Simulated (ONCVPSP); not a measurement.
**Pseudopotential generation for Am (Z = 95): ONCV, PBE, scalar-relativistic.**

- Element: Am
- Generator: ONCVPSP 4.0.1
- Type: optimised norm-conserving Vanderbilt (ONCV)
- Functional: PBE
- Relativity: scalar-relativistic
- Frozen core: [Xe] 4f14 5d10
- Valence charge: 17
- Reference configuration: 5f7 6s2 6p6 (charge +2)
- Partial waves: 6s: rc 2.10 bohr, ncon 3, nbas 7, qcut 6.7 1/bohr, 3 projectors, debl 1 Ha; 6p: rc 2.70 bohr, ncon 4, nbas 8, qcut 5.3 1/bohr, 2 projectors, debl 3 Ha; d scattering state at 0.1 Ha: rc 2.20 bohr, ncon 5, nbas 8, qcut 4.6 1/bohr, local; 5f: rc 1.75 bohr, ncon 5, nbas 10, qcut 10.4 1/bohr, 2 projectors, debl 0.3 Ha
- Local potential: the d channel
- Core correction: Teter function, fcfact 3, rcfact 1.65

All-electron outer shells of the reference configuration (PBE, scalar-relativistic, ld1.x):

```
shell  level (eV)  outermost node (bohr)  outermost maximum (bohr)
   6p      -36.48                   0.83                      1.52
   5f      -16.05                   0.41                      0.96
```

(1) Does the generator finish with these settings?

## Answers

(1) No. ONCVPSP 4.0.1 stopped with "test_data: rc < rc(lloc) for l = 0. Not allowed.": the input breaks a rule of the program: no channel may have a smaller radius than the local channel.

Timing: the ONCVPSP run behind this lasted 0.01 s of wall time on one thread (processor not recorded).
